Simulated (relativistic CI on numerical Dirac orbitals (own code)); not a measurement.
## The 46-electron sequence from Rn XLI to Lr LVIII

Calculated at this level of theory: Dirac-Coulomb-Breit CI, separate exchange-only KLI orbitals for each configuration, QED by a radiative potential, unscaled Slater integrals (own radial code, finite nucleus).

CI space (outside the closed core [Ar] 3d10 4s2): 4p6.4d10, 4p6.4d9.4f, 4p6.4d9.5s, 4p6.4d9.5p, 4p5.4d10.4f, 4p6.4d8.5s2, 4p6.4d8.4f.5s. Levels of other configurations are missing.

Energies above each ion's lowest level, in eV. Levels are followed by their leading LS label, which can pass from one level to another where the coupling changes.

```csv
Ion,4p6.4d10 1S_0,4p6.4d9.4f 3P°_0,4p6.4d9.4f 3P°_1,4p6.4d9.4f 3H°_5,4p6.4d9.4f 3D°_2
Rn XLI,0,249.03,252.69,257.92,258.57
Fr XLII,?,?,?,?,?
Ra XLIII,0,258.8,262.72,267.99,268.78
Ac XLIV,0,263.69,267.74,273.02,273.88
Th XLV,0,268.57,272.75,278.05,278.98
Pa XLVI,0,273.45,277.76,283.07,284.07
Cm LI,0,297.84,302.81,308.17,309.46
Bk LII,0,302.72,307.83,313.19,314.54
Cf LIII,0,307.6,312.84,318.2,319.61
Es LIV,0,312.48,317.85,323.22,324.68
Fm LV,0,317.37,322.87,328.24,329.76
Md LVI,0,322.25,327.89,333.25,334.83
No LVII,0,327.14,332.9,338.27,339.9
Lr LVIII,0,332.02,337.92,343.29,344.97
```

(1) Fill in the row of Fr XLII.

The lowest level keeps the configuration 4p6.4d10 and J = 0 throughout.

Between Z = 100 and 103 the energy of 4p6.4d9.4f 3P°_0 follows a local power law Z^1.5. For orientation: electrostatic splittings inside a shell grow about linearly with the screened charge, excitations that change n as its square, and fine structure as its fourth power; written in Z itself the exponents are larger, since the screened charge grows faster in proportion.

Results:

(1) 4p6.4d10 1S_0 0, 4p6.4d9.4f 3P°_0 253.92, 4p6.4d9.4f 3P°_1 257.71, 4p6.4d9.4f 3H°_5 262.96, 4p6.4d9.4f 3D°_2 263.68 (eV).

Timing: 14 timed runs behind this needed 0.43 to 0.45 s of wall time each (median 0.44 s), on one thread (processor not recorded).
